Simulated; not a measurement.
`F[B]([AlH2])[O][AlH2]` + `BC#C` → `F[BH][AlH2]` + `BC#C[O][AlH2]`  (redistribution)

Calculated with an electronic-structure code (gas phase, PBE0-D4/def2-TZVP geometries, no zero-point term in ΔE). CCSD(T)/CBS is the MP2 limit (def2-TZVPP, def2-QZVPP) plus CCSD(T) − MP2 in def2-TZVPP, frozen cores. Functionals use def2-TZVPP. Each species was taken in one conformer, which may not be the lowest.

`F[B]([AlH2])[O][AlH2]`:

Z-matrix (Å, degrees):
```
B
Al 1 2.154
O 1 1.336 2 123.5
F 1 1.348 2 119.5 3 180.0
H 2 1.592 1 121.3 3 -89.9
H 2 1.592 1 121.3 3 88.5
Al 3 1.695 1 162.3 2 -179.2
H 7 1.576 3 117.1 1 90.5
H 7 1.576 3 117.1 1 -92.9
```

`BC#C`:

```xyz
6

B    -0.037    0.059   -1.131
C     0.012   -0.019    0.367
C     0.051   -0.082    1.574
H    -1.066    0.311   -1.680
H     0.954   -0.131   -1.768
H     0.085   -0.138    2.638
```

`F[BH][AlH2]`:

Z-matrix (Å, degrees):
```
B
Al 1 2.161
F 1 1.329 2 120.8
H 1 1.210 2 125.0 3 -180.0
H 2 1.592 1 120.9 3 91.2
H 2 1.592 1 120.9 3 -91.3
```

`BC#C[O][AlH2]`:

Cartesian coordinates in Å:
```
B -0.494 0.537 -2.541
C -0.391 0.466 -1.061
C -0.306 0.407 0.152
O -0.234 0.368 1.422
Al 0.622 -0.705 2.486
H 0.114 -0.231 -3.228
H -1.188 1.363 -3.060
H 0.412 -0.349 3.999
H 1.465 -1.857 1.830
```

Q: Is it downhill or uphill in electronic energy at CCSD(T)/CBS, and by how much? (Estimate.)

A: The calculation gave: Uphill: ΔE = +236.9 kJ/mol.

Q: What do these levels give: r2SCAN-D4, PBE-QIDH, r2SCANh, HF/def2-SVP, CCSD/def2-SVP, CCSD/CBS(def2)? (An estimate is asked.)

A: The calculation gave: r2SCAN-D4 221.7, PBE-QIDH 226.1, r2SCANh 222.9, HF/def2-SVP 230.7, CCSD/def2-SVP 230.9, CCSD/CBS(def2) 238.2 kJ/mol.

Largest T1 diagnostic among the species: 0.015.

From BLYP to BHLYP (50 % exact exchange), in def2-TZVPP and without D4, ΔE moves by +12.8 kJ/mol. Leaving LDA and LC-ωPBE aside and taking each functional with its dispersion term where it has one, the values, not all of them listed here, spread over 23.7 kJ/mol, from revPBE-D4 to BHLYP-D4.

Wall-clock times of runs on species here (6 to 9 atoms): revPBE-D4/def2-TZVPP single point (4 runs), 1.1 to 3.1 s each; PBE0-D4/def2-TZVPP single point (4 runs), 1.3 to 4.7 s each; PBE-D4/def2-TZVPP single point (4 runs), 1.4 to 12 s each; r2SCAN-D4/def2-TZVPP single point (4 runs), 2.4 to 8 s each; PBE0-D4/def2-TZVP relaxation (4 runs), 8.5 to 66 s each; PBE0-D4/def2-TZVP vibrational analysis (3 runs), 33 s to 3 min each. They ran on 2 threads of Arm Neoverse V1 or Arm Neoverse V2 (where recorded). Some hosts were shared, and the program was a development build.
